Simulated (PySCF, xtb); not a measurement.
C₃H₆FNSi, SMILES NC(F)=C=C[SiH3]. One conformer was computed; it need not be the lowest.

Harmonic wavenumbers (cm⁻¹) from xtb with GFN2-xTB at its own minimum, in rising order: 62, 85, 98, 195, 224, 332, 401, 429, 523, 534, 559, 688, 734, 775, 779, 787, 791, 841, 1019, 1178, 1205, 1425, 1484, 2062, 2233, 2257, 2301, 2973, 3424, 3495.

Problem. What does PBE0-D3(BJ)/def2-SVP run with PySCF give at its own minimum? (Estimate from the structure and the level; the computed values follow.)

Solution. 81, 86, 109, 224, 264, 342, 464, 546, 591, 619, 637, 695, 758, 840, 865, 918, 936, 949, 1094, 1202, 1355, 1470, 1612, 2101, 2217, 2224, 2250, 3100, 3563, 3693. Paired by order, the mean absolute difference is 70 cm⁻¹ and the zero-point energies are 48.5 and 51.2 kcal/mol.
